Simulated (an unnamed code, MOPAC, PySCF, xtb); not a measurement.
NH3 (SMILES N) and CHF3 (SMILES FC(F)F) are pulled apart as rigid monomers along the line of their centres of mass, from the B3LYP-D3(BJ)/def2-TZVP minimum. Starting geometry (charge 0, multiplicity 1):
```xyz
9

N     -0.073    -0.100     0.029
H      0.720    -0.606    -0.349
H     -0.911    -0.581    -0.278
H     -0.078     0.817    -0.403
F      1.285     0.479     3.791
C      0.062     0.102     3.375
F     -0.827     0.999     3.839
F     -0.217    -1.088     3.938
H      0.022     0.038     2.285
```

Interaction energies with rigid monomers; basis-set methods are counterpoise corrected unless marked otherwise.

Cores are frozen in the correlated methods. Rows in 3-21G carry no dispersion term and start afresh at each structure. The state that PM7 reach isn't checked; PM7 holds dispersion and hydrogen-bond terms.

The values were computed with the unnamed code with Gaussian orbitals; MOPAC for PM7 (differences of heats of formation); PySCF for 3-21G rows, the dispersion terms; xtb for the GFN methods.

| N1···H9 (Å) | GFN-FF (kcal/mol) | PM7 (kcal/mol) | HF/3-21G (no counterpoise) (kcal/mol) | r2SCAN-D3(BJ)/def2-TZVPPD (kcal/mol) | SCS-MP2/aug-cc-pVDZ (kcal/mol) |
|---|---|---|---|---|---|
| 2.04 | -4.50 | -5.02 | -9.09 | -3.36 | -2.22 |
| 2.26 | -4.15 | -5.26 | -9.16 | -4.09 | -3.52 |
| 2.60 | [?] | -4.38 | -7.84 | [?] | -3.57 |
| 3.17 | -1.91 | -2.90 | -4.51 | -2.41 | -2.49 |
| 4.07 | -0.79 | -1.60 | -1.70 | -1.17 | -1.24 |

Task: Complete the blanks.

Result: 
- 2.60, GFN-FF (kcal/mol): -3.25
- 2.60, r2SCAN-D3(BJ)/def2-TZVPPD (kcal/mol): -3.70
